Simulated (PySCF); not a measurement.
## Pb(II) with different ligands

Computed with PySCF 2.14.0, PBE0, def2-SVP on the ligands, density fitting, scalar-relativistic core potentials, no spin-orbit coupling, vacuum. The metal has def2-SVP with ECP60. Each complex is relaxed within the symmetry of a template of the same shape. Distances are means of the shortest metal–ligand contacts, charges and spins Mulliken's; removal energies are rigid, with the ligand's formal charge and no counterpoise, so too large; for an anion taken off a cation in vacuum most of it is the attraction of opposite charges, and multiply charged cations can part far more cheaply with an electron moved from ligand to metal. Ligands: MeCN acetonitrile.

```csv
complex,point group,M–first ligand (Å),charge on M (e),HOMO–LUMO gap (eV),removal of one first-named ligand (eV),"strongest infrared band, degenerate modes summed (cm⁻¹)",unstable modes (below −25 cm⁻¹)
[Pb(HCN)]2+,C∞v,2.368,1.70,7.17,3.06,2239,0
```

Problem. Order these by the energy to remove one first-named ligand, lowest first.
A. [Pb(PH3)]2+
B. [Pb(H2CO)]2+
C. [Pb(MeCN)]2+
D. [Pb(H2O)]2+
E. [Pb(CO)]2+

Solution. E (1.51), D (2.90), B (3.13), A (3.40), C (3.97).

Problem. What else do they give?

Solution. 
| complex | point group | M–first ligand (Å) | charge on M (e) | HOMO–LUMO gap (eV) | removal of one first-named ligand (eV) | strongest infrared band, degenerate modes summed (cm⁻¹) | unstable modes (below −25 cm⁻¹) |
| --- | --- | --- | --- | --- | --- | --- | --- |
| [Pb(CO)]2+ | C∞v | 2.673 | 1.77 | 7.35 | 1.51 | 211 | 0 |
| [Pb(MeCN)]2+ | C3v | 2.289 | 1.62 | 5.92 | 3.97 | – | 0 |
| [Pb(H2CO)]2+ | C2v | 2.251 | 1.69 | 4.87 | 3.13 | 1719 | 0 |
| [Pb(H2O)]2+ | C2v | 2.324 | 1.72 | 6.82 | 2.90 | 3655 | 0 |
| [Pb(PH3)]2+ | C3v | 2.894 | 1.46 | 4.87 | 3.40 | – | 0 |

One start shape was tried for each, so a minimum needn't be the lowest isomer.

Run times: 20 of the runs behind this (PySCF; inputs of 3 to 7 atoms) took 0.1 to 29 s of wall time each (median 4.2 s), on 2 threads of various Arm Neoverse and Intel Xeon processors. The hosts were shared with other jobs.
